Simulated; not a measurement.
Molecular dynamics of C2H7BSSi

input.yaml

```yaml
crystal:
  periodic: [false, false, false]
  atoms:
    - { symbol: B, position_ang: [-0.501081, 1.973077, 0.025397] }
    - { symbol: Si, position_ang: [0.104322, 0.159351, -0.148324] }
    - { symbol: C, position_ang: [1.149082, -0.630587, 1.186486] }
    - { symbol: C, position_ang: [-0.958955, -1.010808, -1.131096] }
    - { symbol: S, position_ang: [0.481306, -0.505857, -2.118957] }
    - { symbol: H, position_ang: [-0.153203, 2.663965, 0.905732] }
    - { symbol: H, position_ang: [-1.226707, 2.427803, -0.774013] }
    - { symbol: H, position_ang: [0.6217, -0.632011, 2.14605] }
    - { symbol: H, position_ang: [2.090951, -0.091167, 1.327795] }
    - { symbol: H, position_ang: [1.390072, -1.6675, 0.933579] }
    - { symbol: H, position_ang: [-0.983872, -2.061484, -0.822486] }
    - { symbol: H, position_ang: [-1.936815, -0.679983, -1.496263] }
basis:
  gaussian: { orbitals: STO-3G }
hamiltonian:
  xc: pbe0
  dispersion: d4
md:
  timestep: 0.5
  n_steps: 250
  ensemble: nvt_langevin
  temperature: 300.0
  initial_velocities: maxwell_boltzmann
  seed: 910870
  friction: 0.001
scf:
  lower_state_search: "off"
```

Command:

```bash
$ dft run input.yaml --threads 1 --pin off --max-ram 2048MiB --backend cpu --events-out ev --progress --plain --runs-dir out
```

It starts from a relaxed structure.

Output, in part (step lines, the closing report, with atoms numbered from 0):

```
md step     0: t =     0.00 fs  T =   275.0 K  F+E_penalty+E_count = -21321.90026526 eV  E_kin = 0.426558 eV  (13 SCF iters)
[... lines left out ...]
Total energy: -21321.61460679 eV, -783.5548844901 hartree
Atom 0 at    -0.569193     1.958775    -0.222961 Å, force    -0.793284     0.988750     0.836471 eV/Å
Atom 1 at     0.050350     0.143897    -0.245356 Å, force     0.385015     0.150906     1.071751 eV/Å
Atom 2 at     0.854641    -0.610636     1.274722 Å, force    -0.391601    -0.866456    -1.307861 eV/Å
Atom 3 at    -0.899440    -1.085132    -1.222772 Å, force    -0.095240     2.811772    -1.242593 eV/Å
Atom 4 at     0.578694    -0.533723    -2.149892 Å, force     0.046836    -0.605886    -0.201292 eV/Å
Atom 5 at    -0.423170     2.627769     0.785515 Å, force    -0.044877    -0.534319    -1.240007 eV/Å
Atom 6 at    -1.191793     2.430016    -1.139395 Å, force     0.624916    -0.341050     0.679315 eV/Å
Atom 7 at     0.120211    -1.021197     1.950089 Å, force    -0.671294     0.093203     0.444911 eV/Å
Atom 8 at     1.460354     0.080080     1.805634 Å, force     0.867448     0.910705     0.721247 eV/Å
Atom 9 at     1.456260    -1.471958     0.987626 Å, force     0.396467    -0.002900    -0.136518 eV/Å
Atom 10 at    -0.984860    -2.085844    -0.949589 Å, force     0.043867    -2.378289     0.765419 eV/Å
Atom 11 at    -1.836015    -0.686039    -1.600172 Å, force    -0.368253    -0.226436    -0.390843 eV/Å
Dipole moment:    -0.002705    -0.001325     0.230268 e Å
```

The steps, from the saved trajectory:

| time (fs) | T (K) | potential energy less start (eV) |
| --- | --- | --- |
| 0.0 | 275 | 0.000 |
| 4.0 | 159 | 0.180 |
| 8.0 | 65 | 0.331 |
| 12.0 | 81 | 0.304 |
| 16.0 | 190 | 0.127 |
| 20.0 | 213 | 0.088 |
| 24.0 | 143 | 0.198 |
| 28.0 | 99 | 0.274 |
| 32.0 | 85 | 0.285 |
| 36.0 | 121 | 0.220 |
| 40.0 | 144 | 0.174 |
| 44.0 | 147 | 0.172 |
| 48.0 | 128 | 0.205 |
| 52.0 | 114 | 0.228 |
| 56.0 | 122 | 0.208 |
| 60.0 | 138 | 0.192 |
| 64.0 | 156 | 0.159 |
| 68.0 | 157 | 0.152 |
| 72.0 | 123 | 0.204 |
| 76.0 | 105 | 0.229 |
| 80.0 | 145 | 0.177 |
| 84.0 | 197 | 0.103 |
| 88.0 | 161 | 0.152 |
| 92.0 | 81 | 0.280 |
| 96.0 | 78 | 0.277 |
| 100.0 | 142 | 0.175 |
| 104.0 | 180 | 0.133 |
| 108.0 | 145 | 0.191 |
| 112.0 | 108 | 0.268 |
| 116.0 | 105 | 0.273 |
| 120.0 | 129 | 0.250 |
| 124.0 | 166 | 0.191 |

All steps were run. The mean temperature of the second half is 54 % below the set value. A run of 0.12 ps of so small a system gives no equilibrium averages. Limits of this set-up: minimal basis.

The same pairs are bonded in the first frame and the last. Pairs count as bonded within 1.25 times the sum of covalent radii (0.12 Å more for H–H).

Last frame:

```xyz
12
Properties=species:S:1:pos:R:3
B -0.569 1.959 -0.223
Si 0.050 0.144 -0.245
C 0.855 -0.611 1.275
C -0.899 -1.085 -1.223
S 0.579 -0.534 -2.150
H -0.423 2.628 0.785
H -1.192 2.430 -1.139
H 0.120 -1.021 1.950
H 1.460 0.080 1.806
H 1.456 -1.472 0.988
H -0.985 -2.086 -0.950
H -1.836 -0.686 -1.600
```

Run time: 3.1 min on 1 thread of AMD EPYC 9R45 96-Core Processor (Zen 5), with other jobs on the host, peak memory 0.11 GiB.
